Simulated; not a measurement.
Consider the redistribution: `[OH][Ti]([OH])([Cl])[Cl]` + `CC1=CC(C(F)(F)F)=[O+][Ti-]([Cl])([Cl])([Cl])[O]1` → `CC1=CC(C(F)(F)F)=[O+][Ti-]([OH])([Cl])([Cl])[O]1` + `[OH][Ti]([Cl])([Cl])[Cl]`.

Computed with an electronic-structure code on PBE0-D4/def2-TZVP structures; ΔE is electronic, products minus reactants. CCSD(T)/CBS is the MP2 limit (def2-TZVPP, def2-QZVPP) plus CCSD(T) − MP2 in def2-TZVPP, frozen cores. DFT in def2-TZVPP. For Ti outer-core shells are correlated without core-valence functions, which leaves a few kJ/mol of doubt a bond. Scalar relativity is left out up to krypton. Each species was taken in one conformer, which may not be the lowest.

```json
{"species": "`[OH][Ti]([OH])([Cl])[Cl]`", "ωB97M-V energy (Eh)": "-1921.72283"}
{"species": "`CC1=CC(C(F)(F)F)=[O+][Ti-]([Cl])([Cl])([Cl])[O]1`", "ωB97M-V energy (Eh)": "-2873.27745"}
{"species": "`CC1=CC(C(F)(F)F)=[O+][Ti-]([OH])([Cl])([Cl])[O]1`", "ωB97M-V energy (Eh)": "-2488.91606"}
{"species": "`[OH][Ti]([Cl])([Cl])[Cl]`", "ωB97M-V energy (Eh)": "-2306.08588"}
```

**Question.** Work out ΔE.

**Answer.** ΔE = (-2488.91606) + (-2306.08588) − (-1921.72283) − (-2873.27745) = -0.00166 Eh = -1.0 kcal/mol. CCSD(T)/CBS gives -1.1 kcal/mol.

Largest T1 diagnostic among the species: 0.024, so the coupled-cluster value is less sure than usual.

At CCSD(T), def2-SVP lies −0.8 kcal/mol from the extrapolated value and def2-TZVPP −0.2 kcal/mol. Leaving LDA and LC-ωPBE aside and taking each functional with its dispersion term where it has one, the values, not all of them listed here, spread over 0.8 kcal/mol, from ωB97X-V to revPBE-D4.

Wall times of runs on species here (6 to 19 atoms): revPBE-D4/def2-TZVPP single point (4 runs), 1.6 to 2.9 s each on 4 to 11 threads, plus one NVIDIA H100 GPU for 2 of the runs; PBE0-D4/def2-TZVP vibrational analysis (2 runs), 77 s to 2.2 min each on 4 threads. They ran on various AMD EPYC, Arm Neoverse and Intel Xeon processors. The hosts were shared, and the program was a development build.
